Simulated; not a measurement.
# Which method gave which barrier?

Saddle point of CH7GaN2, closed shell (CH₇GaN₂ ([CH3][Ga]([NH2])[NH2]) → CH₄GaN ([CH3][Ga][NH]) + NH₃ (still joined by a long Ga–N bond); bonds formed: N2–H4; bonds broken: N3–H4; bonds weakened to dative contacts: Ga1–N2), PBE0-D4/def2-TZVP structure:

```xyz
11
angstrom
Ga -0.4090 0.0880 -0.1776
N 1.4974 -0.5647 -0.4988
N -0.4319 -0.2695 -1.9051
H 0.8679 -0.5976 -1.5702
C -1.0260 0.6480 1.5786
H 2.2778 0.0784 -0.4654
H 1.8060 -1.4594 -0.1409
H -1.1653 -0.1898 -2.5932
H -2.0692 0.9630 1.5459
H -0.4183 1.4800 1.9391
H -0.9294 -0.1763 2.2877
```

Computed with an electronic-structure code (basis: def2-TZVPP, with def2-QZVPP for the basis limit); correlated methods freeze the cores. Filled d shells of the heavier atoms are correlated. The def2 sets are not built for correlating such inner shells, so the correlated values are less sure here. Extrapolation: Hartree–Fock as exp(−7.88 √X), correlation as X^−2.97. Four methods, as single points on the PBE0-D4 structures, gave these electronic barriers from the start structure: 44.70, 48.67, 50.56, 67.64 kcal/mol.

(1) The methods were, in alphabetical order, BLYP-D4, CCSD(T), HF, PBE0-D4. Which gave which? (A judgement: the text doesn't fix the answer.)

No T1 diagnostic of these runs exceeds 0.018.

Answers

(1) By the calculation: BLYP-D4 44.70; PBE0-D4 48.67; CCSD(T) 50.56; HF 67.64 kcal/mol. For comparison, CCSD(T) at an estimated basis limit (MP2 extrapolated from triple and quadruple zeta, plus CCSD(T) − MP2 in triple zeta) gives 51.15 kcal/mol.

Labels in which every atom is bracketed show which atoms are joined, not bond orders.

For scale, one of the runs: CCSD(T)/def2-TZVPP, 239 basis functions, launched by `dft run in.yaml --threads 4 --pin off --events-out ev --progress --plain --max-ram 9574MiB`. Time: 2.2 min of wall clock on 4 CPU threads of an Arm Neoverse V2; the host was shared. Peak host memory: 4.7 GiB.
